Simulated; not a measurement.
`CCCF` + `OB(Cl)Cl` → `COB(Cl)Cl` + `CCF`  (substitution at a C–C bond)

Gas-phase electronic energies from the program, PBE0-D4/def2-TZVP geometries. CCSD(T)/CBS is the MP2 limit (def2-TZVPP, def2-QZVPP) plus CCSD(T) − MP2 in def2-TZVPP, frozen cores. This one scheme is used for every species. Functionals use def2-TZVPP. B3LYP here is the variant with VWN-RPA as its local correlation; programs differ in this. One conformer a species, not always the lowest.

`CCCF`:

```xyz
11

C    -0.505    0.612   -1.014
C     0.053    0.480    0.392
C     0.406   -0.938    0.759
F     1.404   -1.419   -0.077
H     0.213    0.253   -1.753
H    -0.739    1.652   -1.250
H    -1.424    0.030   -1.129
H     0.946    1.103    0.508
H    -0.675    0.838    1.129
H    -0.457   -1.604    0.649
H     0.778   -1.006    1.785
```

`OB(Cl)Cl`:

```xyz
5

O     0.827   -0.712   -0.070
B    -0.174    0.130    0.224
Cl   -0.621    0.355    1.896
Cl   -1.038    1.004   -1.038
H     1.007   -0.776   -1.013
```

`COB(Cl)Cl`:

Cartesian coordinates in Å:
```
C 0.867 -0.658 0.392
O -0.048 -0.310 -0.633
B -0.962 0.655 -0.570
Cl -2.001 0.897 -1.960
Cl -1.173 1.694 0.838
H 1.852 -0.760 -0.062
H 0.897 0.098 1.178
H 0.567 -1.616 0.817
```

`CCF`:

Cartesian coordinates in Å:
```
C -0.491 0.463 0.370
C 0.412 -0.480 -0.375
F 1.735 -0.099 -0.214
H -1.533 0.159 0.240
H -0.381 1.482 -0.005
H -0.262 0.457 1.437
H 0.200 -0.477 -1.449
H 0.320 -1.505 -0.003
```

```
             level  ΔE (kcal/mol)  difference from CCSD(T)/CBS
           BLYP-D4            9.7                         -2.5
            B97M-V           11.7                         -0.5
            B2PLYP           11.1                         -1.1
            r2SCAN           11.7                         -0.5
             B3LYP           10.3                         -1.9
           r2SCAN0           12.2                          0.0
           LC-ωPBE           12.1                         -0.1
     HF/def2-QZVPP           10.2                         -2.0
    MP2/def2-QZVPP           13.0                          0.8
SCS-MP2/def2-QZVPP           12.0                         -0.2
       CCSD(T)/CBS           12.2                            0
```

Largest T1 diagnostic among the species: 0.012.

In def2-TZVPP, CCSD(T) changes the Hartree–Fock value by +1.8 kcal/mol (the triples alone add −0.0 kcal/mol) and MP2 changes it by +2.6 kcal/mol. From BLYP to BHLYP (50 % exact exchange), in def2-TZVPP and without D4, ΔE moves by +1.1 kcal/mol. Leaving LDA and LC-ωPBE aside and taking each functional with its dispersion term where it has one, the values, not all of them listed here, spread over 2.9 kcal/mol, from BLYP-D4 to PBE-QIDH.

CCSD(T)/CBS has its own doubt, a few kJ/mol and more with outer-core shells, so smaller differences from it don't rank the levels.

Wall times of runs on species here (5 to 11 atoms): BLYP-D4/def2-TZVPP single point (4 runs), 1.3 to 2.7 s each; PBE0-D4/def2-TZVPP single point (4 runs), 1.6 to 4.5 s each; B97M-V/def2-TZVPP single point (4 runs), 3.6 to 15 s each; MP2/def2-QZVPP single point (3 runs), 10 to 24 s each; PBE0-D4/def2-TZVP relaxation (4 runs), 9.5 to 41 s each; PBE0-D4/def2-TZVP vibrational analysis (4 runs), 30 s to 2.5 min each. They ran on 2 to 4 threads of AMD EPYC 7R13 or Intel Xeon Platinum 8175M (where recorded). Some hosts were shared, so the times are rough. The program was a development build.
